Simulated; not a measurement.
Cost and result up the ladder for cis-Fe(H2O)2(hfac)2 (C10H6F12FeO6) (35 atoms). The state is a quintet with charge 0. Geometry: PBE-D4/def2-SVP.

```xyz
35

Fe   -0.0326   -0.2470   -0.5123
O    -0.8612   -1.6572   -2.0370
H    -0.2469   -1.4139   -2.7621
H    -1.6547   -1.1137   -2.2370
O     1.3151    0.0644   -2.3868
H     2.0186   -0.4565   -1.9317
H     1.6752    0.9673   -2.4709
O    -0.7841   -1.1180    1.0882
C    -0.2848   -2.0431    1.8044
C    -1.1675   -2.4586    2.9956
F    -2.3572   -2.9155    2.5545
F    -1.3973   -1.3987    3.7958
F    -0.5971   -3.4309    3.7412
C     0.9594   -2.6828    1.6100
C     1.8161   -2.3328    0.5576
C     3.1627   -3.0546    0.3988
F     4.1738   -2.1591    0.4061
F     3.1999   -3.7048   -0.7860
F     3.3904   -3.9537    1.3770
O     1.6020   -1.4431   -0.3396
H     1.2694   -3.4663    2.3095
O    -1.5250    0.8051   -1.4414
C    -1.8262    2.0367   -1.2800
C    -3.0880    2.4696   -2.0468
F    -2.9266    2.2321   -3.3680
F    -3.3682    3.7799   -1.8898
F    -4.1540    1.7582   -1.6269
C    -1.1300    2.9812   -0.5094
C     0.0244    2.6309    0.2232
C     0.7520    3.7102    1.0460
F     2.0089    3.8738    0.5747
F     0.8362    3.3400    2.3370
F     0.1291    4.9075    0.9900
O     0.5651    1.4813    0.2844
H    -1.4970    4.0122   -0.4685
```

The program on 2 threads of AMD EPYC 7R13 on a shared host and a share (18 GiB) of an NVIDIA H100 80GB HBM3. Times are rough, and most runs start from the orbitals of an earlier one. PBE0-D4/def2-TZVP serves as the yardstick here, not as an exact answer. Differences are given only for rows in sets of like size (and for xTB, whose basis is part of the method), since another set adds its own error. Binding counts from free atoms at the same level (Fe quintet, O triplet, H doublet, C triplet, F doublet; other spins of the atoms weren't run), without zero-point energy or a counterpoise term.

The 6-31G sets use Cartesian d functions. B3LYP takes the VWN-RPA correlation. Correlated methods freeze 33 core orbitals; core or outer-core shells of Fe are correlated, in sets that lack core-valence functions. The rows differ in basis, and correlated rows in double-zeta sets carry the largest basis error. Single mean-field runs in def2-SVP, def2-TZVP are fitted with def2-universal-jkfit.

Correlated methods converge slowly with the basis, most of all in double-zeta sets.

| level | functions | binding energy per atom (eV) | difference from PBE0-D4/def2-TZVP (eV) | remarks |
| --- | --- | --- | --- | --- |
| BHLYP-D4/def2-TZVP | 949 | 4.28 | -0.34 | – |
| PBE0-D4/def2-TZVP (with forces) | 949 | 4.63 | 0.00 | – |
| B3LYP-D4/6-31G | 293 | 4.29 | – | – |
| PBE-D4/def2-TZVP | 949 | 4.84 | 0.22 | – |
| revPBE-D4/def2-TZVP | 949 | 4.65 | 0.02 | – |
| r2SCAN-D4/def2-TZVP | 949 | 4.65 | 0.03 | spin-contaminated (⟨S²⟩ 6.14) |
| PBE-D4/def2-SVP | 453 | 5.00 | – | – |
| HF/6-31G | 293 | 2.58 | – | – |
| B97M-V/def2-TZVP (with forces) | 949 | 4.59 | -0.03 | – |
| MP2/def2-SVP | 453 | 4.58 | – | – |
| PBE0-D4/def2-SVP | 453 | 4.75 | – | – |

Problem. Estimate how long each takes.

Solution. HF/6-31G 7.5 s; PBE-D4/def2-SVP 9.1 s; PBE-D4/def2-TZVP 12 s; r2SCAN-D4/def2-TZVP 13 s; revPBE-D4/def2-TZVP 14 s; PBE0-D4/def2-SVP 14 s; B3LYP-D4/6-31G 14 s; MP2/def2-SVP 18 s; B97M-V/def2-TZVP (with forces) 23 s; PBE0-D4/def2-TZVP (with forces) 24 s; BHLYP-D4/def2-TZVP 24 s. On shared hardware such times vary by a factor of up to 3.
